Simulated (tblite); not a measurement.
Parent: `[CH2:1]=[C:2]([F:3])[SiH:4]1[SiH2:5][O:6][SiH2:7]1` with C1–C2–Si4–Si5 137°, C2H7FOSi3.

The geometries are computed with GFN2-xTB (gas phase). One conformer each, not checked by frequencies here.

| coordinate of the parent | value |
| --- | --- |
| C1=C2 | 1.322 Å |
| C2–F3 | 1.364 Å |
| C2–Si4 | 1.894 Å |
| Si4–Si5 | 2.354 Å |
| Si5–O6 | 1.663 Å |
| O6–Si7 | 1.662 Å |
| Si4–Si7 | 2.353 Å |
| C1–C2–F3 | 118.2° |
| C1–C2–Si4 | 128.9° |
| F3–C2–Si4 | 112.9° |
| C2–Si4–Si5 | 118.1° |
| C2–Si4–Si7 | 118.1° |
| Si5–Si4–Si7 | 73.6° |
| Si4–Si5–O6 | 85.1° |
| Si5–O6–Si7 | 116.0° |
| Si4–Si7–O6 | 85.1° |

**Question.** How does the shared frame change in `[CH2:1]=[C:2]([F:3])[Si:4]1([C:5]([CH3:6])=[O:7])[SiH2:8][O:9][SiH2:10]1` with C1–C2–Si4–C5 1°, C2–Si4–C5–C6 175°, C4H9FO2Si3? Atoms pair as C1 = C1, C2 = C2, F3 = F3, Si4 = Si4, Si5 = Si8, O6 = O9, Si7 = Si10 (parent first).

**Answer.** 
| parent | relative | value in the relative | change |
| --- | --- | --- | --- |
| C1=C2 | C1=C2 | 1.322 Å | 0.000 |
| C2–F3 | C2–F3 | 1.370 Å | +0.006 |
| C2–Si4 | C2–Si4 | 1.899 Å | +0.005 |
| Si4–Si5 | Si4–Si8 | 2.368 Å | +0.014 |
| Si5–O6 | Si8–O9 | 1.659 Å | -0.004 |
| O6–Si7 | O9–Si10 | 1.661 Å | -0.001 |
| Si4–Si7 | Si4–Si10 | 2.368 Å | +0.015 |
| C1–C2–F3 | C1–C2–F3 | 118.4° | +0.2 |
| C1–C2–Si4 | C1–C2–Si4 | 130.0° | +1.1 |
| F3–C2–Si4 | F3–C2–Si4 | 111.5° | -1.4 |
| C2–Si4–Si5 | C2–Si4–Si8 | 116.2° | -1.9 |
| C2–Si4–Si7 | C2–Si4–Si10 | 116.2° | -1.9 |
| Si5–Si4–Si7 | Si8–Si4–Si10 | 73.3° | -0.3 |
| Si4–Si5–O6 | Si4–Si8–O9 | 84.9° | -0.2 |
| Si5–O6–Si7 | Si8–O9–Si10 | 116.9° | +0.9 |
| Si4–Si7–O6 | Si4–Si10–O9 | 84.8° | -0.3 |

Of the parent's bonds, Si4–Si5 and Si4–Si7 change most and about equally (+0.014 to +0.015 Å). Bonds of the relative outside the shared frame: Si4–C5 1.930, C5–C6 1.505, C5=O7 1.210 Å. Point group Cs → C1.

Cost: of two timed runs behind this (GFN2-xTB geometry optimisation; inputs of 14 to 19 atoms), the shorter needed 0.47 s of wall time and the longer 1.8 s, on one thread of Arm Neoverse V1. The hosts were shared, so the times are rough.
